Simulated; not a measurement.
A set of 12 reactions (redistribution), with CCSD(T)/CBS values in kJ/mol:

| reaction | ΔE |
| --- | --- |
| `Cl[SiH2]Cl` + `BNC(C)=O` → `CC(=O)N[SiH2]Cl` + `BCl` | 53.6 |
| `B[SiH](C)Cl` + `C=N[SiH](O)Br` → `B[SiH](C)N=C` + `O[SiH](Cl)Br` | 11.8 |
| `B[SiH](C)Cl` + `CO[SiH2][GeH3]` → `B[SiH2]C` + `CO[SiH](Cl)[GeH3]` | -1.7 |
| `FC[SiH2][SiH3]` + `F[SiH](F)O[SiH2]S` → `[SiH3][SiH2]O[SiH2]S` + `FC[SiH](F)F` | 36.3 |
| `CC[O][Ga]([F])[Cl]` + `C#CBO` → `C#[C][Ga]([F])[Cl]` + `CCOBO` | -75.0 |
| PH₃ + `O[SiH2][SiH2][SeH]` → `O[SiH2][SiH2]P` + H₂Se | 43.5 |
| `N=CB[SiH3]` + `C[SiH2]N(C)[SiH3]` → `CN([SiH3])B[SiH3]` + `C[SiH2]C=N` | -78.0 |
| `N=CB[SiH3]` + `[SiH3]Cl` → `[SiH3]BCl` + `N=C[SiH3]` | 10.0 |
| `[CH3][GeH2][CH]=O` + `N[SiH2]B(F)F` → `[NH2][GeH2][CH]=O` + `C[SiH2]B(F)F` | 32.1 |
| `BB(O)S` + `C[SiH](N)Cl` → `OBS` + `BC[SiH](N)Cl` | -42.6 |
| `[CH3][AlH][SiH2]Cl` + `C[SiH]([AlH2])[SbH2]` → `[CH3][AlH][SiH2][SbH2]` + `C[SiH]([AlH2])Cl` | -5.4 |
| `C#C[Se][SiH3]` + `C=NBC[SiH3]` → `[SiH3]C[Se][SiH3]` + `C#CBN=C` | -24.6 |

Gas-phase electronic energies from the program, PBE0-D4/def2-TZVP geometries. CBS: MP2 limit from def2 TZ/QZ plus the TZ coupled-cluster correction, frozen cores. This one scheme is used for every species. DFT in def2-TZVPP. B3LYP here is the variant with VWN-RPA as its local correlation; programs differ in this. Elements past krypton have def2 core potentials. For Br, Ga, Ge, Sb, Se outer-core shells are correlated without core-valence functions, which leaves a few kJ/mol of doubt a bond. Scalar relativity is left out up to krypton. One conformer a species, not always the lowest.

(1) Give the mean, mean absolute and largest difference (level minus CCSD(T)/CBS, kJ/mol) for: r2SCAN-D4, PBE0-D4, ωB97X-V, B2PLYP, PBE, r2SCAN, B3LYP, MP2/def2-TZVPP, SCS-MP2/def2-TZVPP, CCSD/def2-TZVPP, HF/def2-QZVPP, SCS-MP2/def2-QZVPP, MP2/CBS(def2), CCSD/CBS(def2). (An estimate is asked.)

The largest T1 diagnostic in the set is 0.016, for `C#CBN=C` (customary mark 0.02).

CCSD(T)/CBS is a level of theory with its own doubt, and the functionals carry their triple-zeta basis error, so these figures describe this set and don't rank the functionals.

Results:

(1) Computed: 
```json
{"level": "r2SCAN-D4", "mean": "0.9", "mean absolute": "1.6", "largest": "5.5"}
{"level": "PBE0-D4", "mean": "0.1", "mean absolute": "2.1", "largest": "6.1"}
{"level": "ωB97X-V", "mean": "0.2", "mean absolute": "1.5", "largest": "5.2"}
{"level": "B2PLYP", "mean": "0.9", "mean absolute": "1.1", "largest": "3.6"}
{"level": "PBE", "mean": "0.2", "mean absolute": "4.3", "largest": "-9.1"}
{"level": "r2SCAN", "mean": "1.1", "mean absolute": "1.8", "largest": "5.8"}
{"level": "B3LYP", "mean": "1.6", "mean absolute": "2.1", "largest": "6.4"}
{"level": "MP2/def2-TZVPP", "mean": "0.0", "mean absolute": "1.7", "largest": "6.4"}
{"level": "SCS-MP2/def2-TZVPP", "mean": "0.4", "mean absolute": "1.3", "largest": "4.3"}
{"level": "CCSD/def2-TZVPP", "mean": "0.2", "mean absolute": "1.3", "largest": "3.6"}
{"level": "HF/def2-QZVPP", "mean": "3.4", "mean absolute": "5.1", "largest": "21.4"}
{"level": "SCS-MP2/def2-QZVPP", "mean": "0.8", "mean absolute": "1.4", "largest": "3.9"}
{"level": "MP2/CBS(def2)", "mean": "0.6", "mean absolute": "1.7", "largest": "-5.2"}
{"level": "CCSD/CBS(def2)", "mean": "0.8", "mean absolute": "1.1", "largest": "4.4"}
```

Wall times of runs on species here (3 to 16 atoms): PBE0-D4/def2-TZVPP single point (46 runs), 0.55 to 13 s each on 2 to 4 threads, plus one NVIDIA H100 GPU for 3 of the runs; r2SCAN-D4/def2-TZVPP single point (46 runs), 1.1 to 14 s each on 2 to 4 threads, plus one NVIDIA H100 GPU for 3 of the runs; CCSD(T)/def2-QZVPP single point (5 runs), 5.5 to 24 s each on 2 threads, plus one NVIDIA H100 GPU for one of the runs; MP2/def2-QZVPP single point (41 runs), 4 to 59 s each on 2 to 4 threads, plus one NVIDIA H100 GPU for 4 of the runs; CCSD(T)/def2-TZVPP single point (46 runs), 1 s to 16 min each on 2 to 4 threads, plus one NVIDIA H100 GPU for 6 of the runs; PBE0-D4/def2-TZVP vibrational analysis (29 runs), 3.1 s to 5.8 min each on 2 to 4 threads, plus one NVIDIA H100 GPU for 3 of the runs. They ran on various AMD EPYC, Arm Neoverse and Intel Xeon processors (where recorded). Some hosts and some GPUs were shared, so the times are rough. The program was a development build.
